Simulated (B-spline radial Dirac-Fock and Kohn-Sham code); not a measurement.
# Lr⁹⁵⁺: scattering cross sections and density moments

System: Lr⁹⁵⁺ in the configuration [He] 2s2 2p4.

The run's input, task.json:

```json
{"items": [{
  "Z": 103,
  "q": 95,
  "cfg": [[1, 0, 2], [2, 0, 2], [2, 1, 4]],
  "A": 266,
  "rrms": 5.9465,
  "do": ["scatter"],
  "s": [0.0, 0.08, 0.09, 0.11, 0.13, 0.15, 0.18, 0.21, 0.25, 0.3, 0.36, 0.42, 0.5, 0.6, 0.71, 0.84, 1.0, 1.18, 1.4, 1.66, 1.97, 2.34, 2.78],
  "pz": [0, 0.1, 0.14, 0.2, 0.27, 0.38, 0.53, 0.74, 1.0, 1.4, 2.0, 2.8, 4.0, 5.5, 7.7, 11.0, 15.0, 21.0, 29.0, 41.0, 57.0],
  "hv_scatter": [1000, 8047.8, 17479.3, 20000, 100000, 200000, 500000, 1000000]
}]}
```

Command: `python xray_run.py task.json out`

These are calculated numbers from a radial B-spline solver; the model is Dirac-Fock densities.

- Sum of ⟨r⟩: 0.2910 bohr
- Sum of ⟨r²⟩: 0.01522 bohr²
- Sum of ⟨1/r⟩: 511.92 per bohr
- Langevin diamagnetic susceptibility: -0.0121 × 10⁻⁶ cm³/mol
- Lamb shielding (α²/3)Σ⟨1/r⟩: 9087 ppm

Coherent scattering is the Thomson cross section weighted by f₀², without anomalous dispersion; incoherent scattering is Klein-Nishina weighted by S. The Lamb formula is the non-relativistic shielding expression. Electron correlation is left out. A dash stands where the photon energy is too low for the impulse approximation behind that column.

```
hν (keV)  coherent (b)  incoherent (b)  incoherent per electron (b)
       1         42.57               –                            –
  8.0478         42.33               –                            –
 17.4793         41.42               –                            –
      20         41.07               –                            –
     100         21.72               –                            –
     200         9.283               –                            –
     500         2.378           1.853                        0.232
    1000        0.7166           1.529                        0.191
```

Incoherent scattering overtakes coherent scattering between 500 and 1000 keV.
